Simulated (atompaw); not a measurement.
Building the PAW (atompaw) potential for Co (Z = 27) (LDA (PW92), scalar-relativistic).

```json
{"Element": "Co (Z = 27)", "Generator": "atompaw 4.2.0.5", "Type": "PAW", "Functional": "LDA (PW92)", "Relativity": "scalar-relativistic", "Frozen core": "[Ne]", "Valence charge": "17", "Reference configuration": "3s2 3p6 3d7 4s1.5 4p0.5", "Partial waves": "3s (bound): rc 1.20 bohr; 4s (bound): rc 1.45 bohr; 3p (bound): rc 1.40 bohr; 4p (bound): rc 1.85 bohr; 3d (bound): rc 1.10 bohr; 3d channel at 1.8 Ry: rc 1.10 bohr", "Local potential": "bessel scheme, radius 1.40 bohr", "Core correction": "smooth core density matched at 1.15 bohr", "Augmentation charge": "sinc compensation charge, radius 1.70 bohr; PAW radius 1.85 bohr; waves and projectors: custom rrkj gramschmidtortho"}
```

All-electron outer shells of the reference configuration (LDA (PW92), scalar-relativistic, ld1.x):

```
shell  level (eV)  outermost node (bohr)  outermost maximum (bohr)
   2s     -898.00                   0.08                      0.21
   2p     -770.36                      –                      0.17
   3s     -102.84                   0.31                      0.67
   3p      -66.48                   0.28                      0.68
   3d       -9.40                      –                      0.66
   4s       -6.29                   0.96                      2.26
   4p       -1.87                   1.05                      3.13
```

Question: Does the generator finish with these settings?

Answer: Yes, a potential is produced.

Question: Estimate the cutoffs (Ry, on a coarse ladder) from which the occupation-weighted sum of valence levels, in a spherical-Bessel basis at the reference potential, stays within 10 and 1 mRy of its value at 400 Ry.

Answer: 90 Ry and 160 Ry.

Question: What does a ghost test show?

Answer: No extra level below or beside the all-electron valence levels (s, p, d, f tested).

Question: Is the overlap operator S = 1 + Σ q|β⟩⟨β| positive definite (Bessel basis up to 400 Ry)?

Answer: Yes: its lowest eigenvalue is 0.11 (s channel).

Question: Which valence shell sets the plane-wave cutoff?

Answer: 3d: its level needs 120 Ry to come within 1 mRy, against 55 Ry for 3p.

Timing: the atompaw run behind this needed 5.1 s (wall time) on one thread (processor not recorded).
